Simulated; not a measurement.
Two isomers of CH7N3Si: A = `N[SiH]1NCN1`, B = `NC1(N)N[SiH2]1`.

Isolated molecules relaxed with PBE0-D4/def2-TZVP; ΔE leaves out vibrations. CBS: MP2 limit from def2 TZ/QZ plus the TZ coupled-cluster correction, frozen cores. Functionals use def2-TZVPP. B3LYP here is the variant with VWN-RPA as its local correlation; programs differ in this. Each species was taken in one conformer, which may not be the lowest.

(1) Which is lower in electronic energy at CCSD(T)/CBS, and by how much? (An estimate is asked.)

(2) Give E(B) − E(A) in kJ/mol with B3LYP-D4, CCSD/def2-TZVPP, B3LYP, HF/def2-TZVPP, ωB97M-V, r2SCAN-D4, PBE0-D4. (An estimate is asked.)

Largest T1 diagnostic: 0.012.

## Answers

(1) The program gave: A, by 267.2 kJ/mol.

(2) The calculation gave: B3LYP-D4 260.0, CCSD/def2-TZVPP 270.0, B3LYP 260.9, HF/def2-TZVPP 293.9, ωB97M-V 263.6, r2SCAN-D4 256.6, PBE0-D4 255.5. None reverses the order clearly.

In def2-TZVPP, CCSD(T) changes the Hartree–Fock value by −30.6 kJ/mol (the triples alone add −6.7 kJ/mol) and MP2 changes it by −23.8 kJ/mol. From PBE to PBE0 (25 % exact exchange), in def2-TZVPP and without D4, E(B) − E(A) moves by +16.9 kJ/mol.

Wall-clock times of runs on species here (12 atoms): PBE0-D4/def2-TZVPP single point (2 runs), 2.8 to 3.5 s each; PBE0-D4/def2-TZVP vibrational analysis, 3.1 min. They ran on 4 threads of Arm Neoverse V1 or Arm Neoverse V2 (where recorded). Some hosts were shared, so the times are rough. The program was a development build.
